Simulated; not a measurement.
C3H9CuOS⁻, that is Cu(SMe2)(OMe) with one electron more. The state is a doublet with charge -1. Geometry r2SCAN-D4/def2-SVP, that of the neutral singlet; atoms count from 1.

```xyz
15

Cu    0.1313    0.3502   -0.6841
S    -0.9270    0.0471    1.1423
C     0.3061    0.2351    2.4736
C    -1.2243   -1.7495    1.2546
H     1.1794   -0.4058    2.2881
H    -0.1566   -0.0083    3.4417
H     0.6177    1.2882    2.4692
H    -0.2874   -2.3079    1.1194
H    -1.6829   -1.9873    2.2261
H    -1.9222   -2.0047    0.4460
O     1.0941    0.5191   -2.1605
C     0.7802    1.3207   -3.2415
H    -0.1733    1.0470   -3.7541
H     1.5714    1.2489   -4.0213
H     0.6935    2.4072   -2.9997
```

The highest occupied level of the charge -1 doublet lies above zero (up to 1.51 eV). By energy differences it is unbound by 0.42 eV (vertical, to the charge 0 singlet, at PBE0-D4/def2-TZVPD) and held by the finite basis.

Problem. Estimate the Mulliken populations from the PBE0/def2-TZVPD orbitals of the program.

Solution. 
```json
{"atom": "Cu1", "charge (e)": "-1.75", "spin (α − β)": "1.76", "d electrons": "9.71"}
{"atom": "S2", "charge (e)": "0.76", "spin (α − β)": "-0.52", "d electrons": "–"}
{"atom": "C3", "charge (e)": "-0.38", "spin (α − β)": "-0.09", "d electrons": "–"}
{"atom": "C4", "charge (e)": "-0.38", "spin (α − β)": "-0.09", "d electrons": "–"}
{"atom": "H5", "charge (e)": "0.26", "spin (α − β)": "-0.05", "d electrons": "–"}
{"atom": "H6", "charge (e)": "0.11", "spin (α − β)": "0.17", "d electrons": "–"}
{"atom": "H7", "charge (e)": "0.21", "spin (α − β)": "-0.03", "d electrons": "–"}
{"atom": "H8", "charge (e)": "0.26", "spin (α − β)": "-0.05", "d electrons": "–"}
{"atom": "H9", "charge (e)": "0.11", "spin (α − β)": "0.17", "d electrons": "–"}
{"atom": "H10", "charge (e)": "0.20", "spin (α − β)": "-0.03", "d electrons": "–"}
{"atom": "O11", "charge (e)": "-0.46", "spin (α − β)": "-0.24", "d electrons": "–"}
{"atom": "C12", "charge (e)": "-0.42", "spin (α − β)": "0.01", "d electrons": "–"}
{"atom": "H13", "charge (e)": "0.16", "spin (α − β)": "0.00", "d electrons": "–"}
{"atom": "H14", "charge (e)": "0.15", "spin (α − β)": "-0.01", "d electrons": "–"}
{"atom": "H15", "charge (e)": "0.17", "spin (α − β)": "0.00", "d electrons": "–"}
```
Mulliken values and Mayer orders depend strongly on the basis. With diffuse functions, as here, like atoms can get unlike values, and bond orders can come out too low or too high.

Problem. Where does the spin sit?

Solution. Summed by element: Cu 1.76, S -0.52, C -0.17, H 0.17, O -0.24, of 1 unpaired in all. Largest on single atoms: Cu1 1.76, S2 -0.52, O11 -0.24.

Problem. And the Mayer bond orders between bonded heavy atoms (over 0.3)?

Solution. S2–C3 1.37 (1.82 Å); S2–C4 1.36 (1.82 Å); O11–C12 0.92 (1.38 Å). Values over 0.3 also appear between atoms too far apart for a bond (S2–O11 0.34 at 3.90 Å); they arise where an orbital or an unpaired electron spreads over both atoms.
